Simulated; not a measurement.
Reaction (cleavage of the Ga–Si bond): `F[CH2][GaH][SiH3]` + NH₃ → `[NH2][GaH][CH2]F` + SiH₄

Program: an electronic-structure code. Geometries: PBE0-D4/def2-TZVP. ΔE: electronic, gas phase. CCSD(T)/CBS adds triple-zeta CCSD(T) − MP2 to the extrapolated MP2 energy (def2 sets, frozen cores). This one scheme is used for every species. Functionals use def2-TZVPP. B3LYP here is the variant with VWN-RPA as its local correlation; programs differ in this. For Ga outer-core shells are correlated without core-valence functions, which leaves a few kJ/mol of doubt a bond. Scalar relativity is left out up to krypton. Each species was taken in one conformer, which may not be the lowest.

```csv
level,ΔE (kJ/mol),difference from CCSD(T)/CBS
PBE-D4,-21.3,16.9
r2SCAN-D4,-32.0,6.2
B3LYP-D4,-34.1,4.1
r2SCAN,-32.3,5.9
B3LYP,-35.7,2.5
SCS-MP2/def2-TZVPP,-47.2,-9.0
CCSD/def2-TZVPP,-39.3,-1.1
MP2/def2-QZVPP,-45.1,-6.9
MP2/CBS(def2),-44.6,-6.4
CCSD/CBS(def2),-38.7,-0.5
CCSD(T)/CBS,-38.2,0
```

Largest T1 diagnostic among the species: 0.013.

CCSD(T)/CBS has its own doubt, a few kJ/mol and more with outer-core shells, so smaller differences from it don't rank the levels.

Wall times of runs on species here (4 to 10 atoms): PBE0-D4/def2-TZVPP single point (4 runs), 0.45 to 2.8 s each; CCSD(T)/def2-TZVPP single point (4 runs), 1 s to 2 min each. They ran on 2 to 4 threads of various AMD EPYC and Arm Neoverse processors (where recorded). Some hosts were shared, so the times are rough. The program was a development build.
